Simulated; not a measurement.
`C[SiH]1[SiH2]B1[SiH3]` + `CC(C)S` → `CC(C)S[SiH3]` + `C[SiH]1B[SiH2]1`  (cleavage of the Si–B bond)

Computed with an electronic-structure code on PBE0-D4/def2-TZVP structures; ΔE is electronic, products minus reactants. CCSD(T)/CBS adds triple-zeta CCSD(T) − MP2 to the extrapolated MP2 energy (def2 sets, frozen cores). DFT in def2-TZVPP. B3LYP here is the variant with VWN-RPA as its local correlation; programs differ in this. Each species was taken in one conformer, which may not be the lowest.

| level | ΔE (eV) |
| --- | --- |
| B3LYP-D4 | -0.37 |
| MP2/CBS(def2) | -0.37 |

Question: What does CCSD(T)/CBS give? (An estimate is asked.)

Answer: The calculation gave: -0.36 eV. The listed levels differ from it by -0.01, -0.01 eV.

Largest T1 diagnostic among the species: 0.013.

In def2-TZVPP, CCSD(T) changes the Hartree–Fock value by +0.09 eV (the triples alone add +0.01 eV) and MP2 changes it by +0.08 eV.

CCSD(T)/CBS has its own doubt, a few kJ/mol and more with outer-core shells, so smaller differences from it don't rank the levels.

Wall times of runs on species here: CCSD(T)/def2-TZVPP single point (4 runs), 4.7 s to 12 min each. They ran on 2 to 4 threads of various AMD EPYC and Arm Neoverse processors (where recorded), plus one NVIDIA H100 GPU for one of the runs. Some shared hosts and GPUs; development build.
